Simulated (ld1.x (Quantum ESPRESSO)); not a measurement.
# Scattering properties, TM potential for Th (Z = 90)

```
Element                 : Th
Generator               : ld1.x (Quantum ESPRESSO) 7.5
Type                    : norm-conserving Troullier–Martins (Kleinman–Bylander form)
Functional              : BLYP
Relativity              : scalar-relativistic
Frozen core             : [Rn]
Valence charge          : 4
Reference configuration : 5f0 6d2 7s2 7p0
Partial waves           : 7p (bound, empty): rc 4.20 bohr; 6d (bound): rc 3.10 bohr; 5f (bound, empty): rc 1.35 bohr; 7s (bound): rc 3.20 bohr
Local potential         : the s channel
Core correction         : Bessel-smoothed model core inside 0.90 bohr
```

The phase is arctan(r·u′/u) with u = r·R(r), unwrapped; energies in Ry, scanned from -2 to 5 Ry. A pole is an energy at which the radial function vanishes at the test radius. The pseudo phase is shifted by a multiple of π to meet the all-electron one at the reference energy, and phase errors are pseudo minus all-electron; the curves can meet again beyond the range given. Levels narrower than the energy grid can be missing from the lists of poles.

**Question.** For each channel, where are the poles, and over which energies does the pseudopotential scatter like the atom?

**Answer.**

| channel | radius (bohr) | reference energy (Ry) | poles, all-electron | poles, pseudo | unbroken range about the reference energy with phases within 0.05 rad | phase error 1 Ry above the reference energy (rad) |
| --- | --- | --- | --- | --- | --- | --- |
| s | 4.57 | -0.31 | 0.16, 3.11 | 0.14, 2.11, 4.38 | below 0.8 | -0.036 |
| p | 4.57 | -0.08 | -1.69, 0.89, 4.14 | 0.76, 3.10 | -1.6 to 0.9 | -0.051 |
| d | 4.57 | -0.21 | -0.05, 2.16 | -0.04, 2.43 | below 0.6 | +0.168 |
| f | 4.57 | -0.26 | -0.24, 1.52, 4.19 | -0.24, 2.00 | below 0.3 | +0.652 |

Phases in the s channel:

```json
{"E (Ry)": "-2.00", "all-electron": "1.394", "pseudo": "1.393"}
{"E (Ry)": "-1.76", "all-electron": "1.377", "pseudo": "1.377"}
{"E (Ry)": "-1.52", "all-electron": "1.355", "pseudo": "1.354"}
{"E (Ry)": "-1.28", "all-electron": "1.323", "pseudo": "1.322"}
{"E (Ry)": "-1.04", "all-electron": "1.269", "pseudo": "1.268"}
{"E (Ry)": "-0.80", "all-electron": "1.160", "pseudo": "1.158"}
{"E (Ry)": "-0.56", "all-electron": "0.796", "pseudo": "0.792"}
{"E (Ry)": "-0.32", "all-electron": "-0.840", "pseudo": "-0.840"}
{"E (Ry)": "-0.08", "all-electron": "-1.421", "pseudo": "-1.424"}
{"E (Ry)": "0.16", "all-electron": "-1.572", "pseudo": "-1.578"}
{"E (Ry)": "0.40", "all-electron": "-1.655", "pseudo": "-1.668"}
{"E (Ry)": "0.64", "all-electron": "-1.728", "pseudo": "-1.758"}
{"E (Ry)": "0.88", "all-electron": "-1.822", "pseudo": "-1.911"}
{"E (Ry)": "1.12", "all-electron": "-1.998", "pseudo": "-2.478"}
{"E (Ry)": "1.36", "all-electron": "-2.568", "pseudo": "-4.128"}
{"E (Ry)": "1.60", "all-electron": "-3.915", "pseudo": "-4.511"}
{"E (Ry)": "1.84", "all-electron": "-4.377", "pseudo": "-4.634"}
{"E (Ry)": "2.08", "all-electron": "-4.526", "pseudo": "-4.704"}
{"E (Ry)": "2.32", "all-electron": "-4.600", "pseudo": "-4.763"}
{"E (Ry)": "2.56", "all-electron": "-4.646", "pseudo": "-4.836"}
{"E (Ry)": "2.80", "all-electron": "-4.679", "pseudo": "-4.984"}
{"E (Ry)": "3.04", "all-electron": "-4.706", "pseudo": "-5.812"}
{"E (Ry)": "3.28", "all-electron": "-4.729", "pseudo": "-7.463"}
{"E (Ry)": "3.52", "all-electron": "-4.752", "pseudo": "-7.686"}
{"E (Ry)": "3.76", "all-electron": "-4.776", "pseudo": "-7.764"}
{"E (Ry)": "4.00", "all-electron": "-4.805", "pseudo": "-7.807"}
{"E (Ry)": "4.24", "all-electron": "-4.843", "pseudo": "-7.838"}
{"E (Ry)": "4.48", "all-electron": "-4.902", "pseudo": "-7.865"}
{"E (Ry)": "4.72", "all-electron": "-5.017", "pseudo": "-7.890"}
{"E (Ry)": "4.96", "all-electron": "-5.366", "pseudo": "-7.919"}
```

The calculation behind this took 2.2 s of wall time on one thread (processor not recorded).
